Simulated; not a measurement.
Relaxations of different proposals for one formula. CH4OSi. Multiplicity 1 throughout.

Method: PBE/def2-TZVP, restricted as run.

```csv
,start,first stationary point,final structure,point group,ΔE (kcal/mol)
A,C1O[SiH2]1,minimum,same bonds,Cs,24.9
B,C[SiH]=O,minimum,same bonds,Cs,0.0
C,CO[SiH],minimum,same bonds,Cs,25.2
D,O=C[SiH3],"first-order saddle (Cs; mode on H; against the end: another conformation, H–Si–C–O torsions 59/180° against 0/122°)",same bonds,Cs,31.9
E,OC=[SiH2],minimum,same bonds,C1,53.9
```

A symmetric start tends to keep its symmetry and may stop on a saddle point; such points were followed down their imaginary modes. ΔE is the electronic energy of the final structure above the lowest one found. Bonds are judged by distance (1.2 times the sum of covalent radii, 1.32 for bridging hydrogen, 1.5 where pieces are held stiffly; atoms across a flat four-ring of two O, N, S or halogen bridges, and doubly bridged s-block atoms, are not joined). An optimiser finds the nearest stationary point, so a lower structure may exist. Each isomer stands in the conformation that its start led to.
E: The run left the plane of its flat start without a push: numerical noise or an electronic solution of lower symmetry broke it.
